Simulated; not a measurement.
`CBO[SiH2][SiH3]` + PH₃ → `CBP` + `O[SiH2][SiH3]`  (ligand exchange at a B–O bond)

Gas-phase electronic energies from the program, PBE0-D4/def2-TZVP geometries. CCSD(T)/CBS is the MP2 limit (def2-TZVPP, def2-QZVPP) plus CCSD(T) − MP2 in def2-TZVPP, frozen cores. This one scheme is used for every species. DFT in def2-TZVPP. B3LYP here is the variant with VWN-RPA as its local correlation; programs differ in this. Each species was taken in one conformer, which may not be the lowest.

```json
{"level": "revPBE-D4", "ΔE (kJ/mol)": "102.1"}
{"level": "B3LYP-D4", "ΔE (kJ/mol)": "118.4"}
{"level": "CCSD/def2-SVP", "ΔE (kJ/mol)": "137.0"}
{"level": "CCSD/CBS(def2)", "ΔE (kJ/mol)": "114.6"}
```

**Question.** What does CCSD(T)/CBS give? (An estimate is asked.)

**Answer.** The program gave: +113.0 kJ/mol. The listed levels differ from it by -10.9, 5.4, 24.0, 1.6 kJ/mol.

Largest T1 diagnostic among the species: 0.015.

In def2-TZVPP, CCSD(T) changes the Hartree–Fock value by −9.8 kJ/mol (the triples alone add −1.6 kJ/mol) and MP2 changes it by −11.4 kJ/mol. At CCSD(T), def2-SVP lies +23.7 kJ/mol from the extrapolated value and def2-TZVPP +3.7 kJ/mol.

CCSD(T)/CBS has its own doubt, a few kJ/mol and more with outer-core shells, so smaller differences from it don't rank the levels.

Wall-clock times of runs on species here (4 to 14 atoms): revPBE-D4/def2-TZVPP single point (4 runs), 0.55 to 3 s each; PBE0-D4/def2-TZVP vibrational analysis (4 runs), 8.5 s to 4.1 min each. They ran on 2 to 4 threads of various AMD EPYC, Arm Neoverse and Intel Xeon processors (where recorded). Some hosts were shared with other jobs. The program was a development build.
